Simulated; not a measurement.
Cost and result up the ladder for GeHEt3 (C₆H₁₆Ge) (23 atoms). Total charge 0; singlet. Geometry: PBE-D4/def2-SVP.

```xyz
23

C    -0.9363   -1.0655   -1.2801
C    -0.1448   -1.6389   -2.4596
C    -1.0671    0.9695    1.2535
C    -2.2594    1.7728    0.7247
C     1.6678   -0.6782    0.6310
C     2.5788    0.2629    1.4253
Ge    0.0896    0.2153   -0.1684
H     0.5871    1.3852   -1.0824
H    -1.8499   -0.5439   -1.6374
H    -1.2893   -1.8776   -0.6079
H    -0.7518   -2.3450   -3.0650
H     0.2059   -0.8385   -3.1442
H     0.7559   -2.1932   -2.1220
H    -0.4284    1.6006    1.9079
H    -1.4099    0.1210    1.8847
H    -2.8820    2.1850    1.5469
H    -1.9301    2.6306    0.1018
H    -2.9280    1.1519    0.0922
H     2.2312   -1.1665   -0.1927
H     1.2905   -1.5018    1.2755
H     3.4558   -0.2681    1.8527
H     2.9713    1.0842    0.7900
H     2.0430    0.7381    2.2736
```

The program on 4 threads of Arm Neoverse V1 on a shared host. Times are rough, and most runs start from the orbitals of an earlier one. PBE0-D4/def2-TZVP serves as the yardstick here, not as an exact answer. Differences are given only for rows in sets of like size (and for xTB, whose basis is part of the method), since another set adds its own error. Binding counts from free atoms at the same level (C triplet, Ge triplet, H doublet; other spins of the atoms weren't run), without zero-point energy or a counterpoise term.

Correlated methods freeze 15 core orbitals; core or outer-core shells of Ge are correlated, in sets that lack core-valence functions. Another isomer (singlet) lies 0.50 eV lower at PBE0-D4/def2-TZVP; other spin states weren't run for this one.

Correlated methods converge slowly with the basis.

```
                         level  functions  wall time  binding energy per atom (eV)  difference from PBE0-D4/def2-TZVP (eV)
                     HF/STO-3G         64     0.45 s                          3.88                                       –
               PBE-D4/def2-SVP        196      3.4 s                          3.99                                       –
              PBE0-D4/def2-SVP        196        6 s                          3.96                                       –
PBE-D4/def2-TZVP (with forces)        330      7.5 s                          3.96                                    0.03
             BLYP-D4/def2-TZVP        330      7.5 s                          3.88                                   -0.05
           revPBE-D4/def2-TZVP        330      8.5 s                          3.88                                   -0.04
           r2SCAN-D4/def2-TZVP        330       12 s                          3.91                                   -0.01
             PBE0-D4/def2-TZVP        330       14 s                          3.92                                    0.00
                 MP2/def2-TZVP        330       17 s                          3.80                                   -0.12
              B97M-V/def2-TZVP        330       30 s                          3.91                                   -0.02
```
